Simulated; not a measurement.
Reactions of Cl2H5NO2Si2 (`O[SiH2]N[Si](O)(Cl)Cl`).

Program: an electronic-structure code. Geometries: PBE0-D4/def2-TZVP. ΔE: electronic, gas phase. CCSD(T)/CBS adds triple-zeta CCSD(T) − MP2 to the extrapolated MP2 energy (def2 sets, frozen cores). This one scheme is used for every species. Functionals use def2-TZVPP. B3LYP here is the variant with VWN-RPA as its local correlation; programs differ in this. For As, Ga outer-core shells are correlated without core-valence functions, which leaves a few kJ/mol of doubt a bond. Scalar relativity is left out up to krypton. One conformer a species, not always the lowest.

```
                                                                                         reaction  ωB97X-V (kcal/mol)  B3LYP-D4 (kcal/mol)  MP2/CBS(def2) (kcal/mol)  r2SCAN-D4 (kcal/mol)  CCSD(T)/CBS(def2) (kcal/mol)
                          `O[SiH2]N[Si](O)(Cl)Cl` + `[AsH3]` → `O[SiH2][AsH2]` + `N[Si](O)(Cl)Cl`                12.7                 13.1                      12.2                  12.1                          12.5
                  `O[SiH2]N[Si](O)(Cl)Cl` + `O[SiH](F)F` → `O[SiH2]O[SiH](F)F` + `N[Si](O)(Cl)Cl`               -11.7                -11.9                     -11.6                 -11.6                         -11.9
                        `O[SiH2]N[Si](O)(Cl)Cl` + `[SiH3]P` → `O[SiH2]P[SiH3]` + `N[Si](O)(Cl)Cl`                11.4                 11.9                      11.1                  10.3                          11.5
                         `O[SiH2]N[Si](O)(Cl)Cl` + `[ZnH2]` → `O[SiH](Cl)Cl` + `O[SiH2][NH][ZnH]`                 8.7                 10.3                       6.6                   8.4                           7.1
           `O[SiH2]N[Si](O)(Cl)Cl` + `[NH2][GaH][OH]` → `[NH2][GaH][O][SiH2]O` + `N[Si](O)(Cl)Cl`               -13.8                -14.0                     -13.4                 -13.9                         -13.6
                   `O[SiH2]N[Si](O)(Cl)Cl` + `C[SiH](O)S` → `O[SiH2]N[SiH](O)Cl` + `O[SiH](S)CCl`                43.8                 43.9                      45.7                  45.6                          44.2
                        `O[SiH2]N[Si](O)(Cl)Cl` + `CC(O)=S` → `CC(=S)O[SiH2]O` + `N[Si](O)(Cl)Cl`                 1.0                  0.5                       0.4                   1.4                           0.5
                 `O[SiH2]N[Si](O)(Cl)Cl` + `[NH2][AlH2]` → `O[SiH2][NH][AlH2]` + `N[Si](O)(Cl)Cl`                 1.7                  2.3                       1.5                   1.7                           1.5
`O[SiH2]N[Si](O)(Cl)Cl` + `O[SiH2]C[Si](O)(F)F` → `O[SiH2]C[Si](O)(Cl)Cl` + `O[SiH2]N[Si](O)(F)F`                -0.6                 -0.7                      -0.9                  -0.7                          -0.8
                            `O[SiH2]N[Si](O)(Cl)Cl` + `C=CCO` → `C=C[Si](O)(Cl)Cl` + `OCN[SiH2]O`                19.9                 20.4                      21.5                  20.6                          21.0
```

Largest T1 diagnostic: 0.017, for `CC(O)=S`.

Wall times of runs on species here (3 to 13 atoms): PBE0-D4/def2-TZVPP single point (26 runs), 0.35 to 12 s each on 2 to 4 threads, plus one NVIDIA H100 GPU for 7 of the runs; r2SCAN-D4/def2-TZVPP single point (26 runs), 0.65 to 9.5 s each on 2 to 4 threads, plus one NVIDIA H100 GPU for 7 of the runs; B3LYP-D4/def2-TZVPP single point (26 runs), 0.45 to 10 s each on 2 to 4 threads, plus one NVIDIA H100 GPU for 7 of the runs; CCSD(T)/def2-TZVPP single point (24 runs), 0.95 s to 5.2 min each on 2 to 4 threads, plus one NVIDIA H100 GPU for 9 of the runs; PBE0-D4/def2-TZVP relaxation (26 runs), 1.4 to 96 s each on 2 to 4 threads, plus one NVIDIA H100 GPU for 8 of the runs; PBE0-D4/def2-TZVP vibrational analysis (13 runs), 4.7 s to 3 min each on 2 to 4 threads, plus one NVIDIA H100 GPU for one of the runs. They ran on various AMD EPYC, Arm Neoverse and Intel Xeon processors (where recorded). Some hosts and some GPUs were shared, so the times are rough. The program was a development build.
